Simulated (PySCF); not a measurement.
H₂Ga (SMILES [GaH2+]), charge +1, singlet, at a GFN2-xTB geometry (such geometries of metal compounds can be far from the true shape).

The PySCF input:
```python
from pyscf import gto, scf, dft

mol = gto.M(
    atom='''
Ga    0.00000000    0.00000000    0.00000000
H    -0.00000000   -0.00000000   -1.56355402
H     0.00000000    0.00000000    1.56355402
''',
    basis='pcseg-1',
    charge=1,
    verbose=4,
)

mf = dft.RKS(mol)
mf.xc = 'pbe'
mf.kernel()
```

Task: What does this run give for the total energy, Mulliken (on the basis functions themselves) charges in atom order, nuclear repulsion energy, number of basis functions, HOMO energy, HOMO-LUMO gap?

Result: 
```json
{
  "total_energy": "-1925.2253 Eh",
  "Mulliken (on the basis functions themselves) charges in atom order": "Ga1 0.81, H2 0.10, H3 0.10",
  "nuclear_repulsion_energy": "21.1528 Eh",
  "number_of_basis_functions": "37",
  "HOMO energy": "-15.32 eV",
  "HOMO-LUMO gap": "6.11 eV"
}
```
